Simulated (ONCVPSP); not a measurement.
## Building the ONCV potential for nobelium (No) (PBE, scalar-relativistic).

ONCVPSP 4.0.1 input, shortened (lines: element, Z, core and valence counts, functional; n l f; lmax; l rc ep ncon nbas qcut; lloc lpopt rc5 dvloc0; l nproj debl; icmod fcfact rcfact), PBE, scalar-relativistic:

```
  No 102.00   14    3        4      upf
    1    0    2.00
    2    0    2.00
    2    1    6.00
    3    0    2.00
    3    1    6.00
    3    2   10.00
    4    0    2.00
    4    1    6.00
    4    2   10.00
    4    3   14.00
    5    0    2.00
    5    1    6.00
    5    2   10.00
    6    0    2.00
    5    3   14.00
    6    1    6.00
    7    0    2.00
    3
    0    3.05    0.00    4    8    1.70
    1    1.80    0.00    4    8    8.50
    2    3.20    0.04    5    9    3.20
    3    1.42    0.00    4    8   11.50
    4    5    1.05    0.00
    0    2    3.30
    1    3    2.40
    2    2    4.00
    3    1    1.20
    3    1.75    1.30
```

In the d channel the program set the typed energies aside and used 0.050, 4.050 Ha.

All-electron outer shells of the reference configuration (PBE, scalar-relativistic, ld1.x):

```
shell  level (eV)  outermost node (bohr)  outermost maximum (bohr)
   6p      -25.60                   0.73                      1.35
   5f       -5.78                   0.36                      0.79
   7s       -4.13                   1.45                      3.12
```

Q: Does the generator finish with these settings?

A: Yes, a potential is produced and its reference levels are reproduced.

Q: Estimate the cutoffs (Ha) at which the residual kinetic energy of the hardest occupied pseudo-wave falls to 1 and 0.1 mHa per electron.

A: 56 Ha and 62 Ha.

Q: What does a ghost test show?

A: Ghosts flagged at negative energy: s at -327.3 eV, d at -26.1 eV; GHOST(+) flagged for s at 1.80 eV, p at 81.7 eV. A true bound ghost makes a file unfit for plane-wave use.

Q: Which valence shell sets the plane-wave cutoff?

A: 5f: 56 Ha for 1 mHa per electron, against 22 Ha for 6p.

Its largest configuration-test error is -0.6 meV (5f14 6p6 7s1). 3 of 4 tests not solved or not reliable.

Time and hardware: the ONCVPSP run behind this took 7.4 s (wall time) on one thread (processor not recorded).
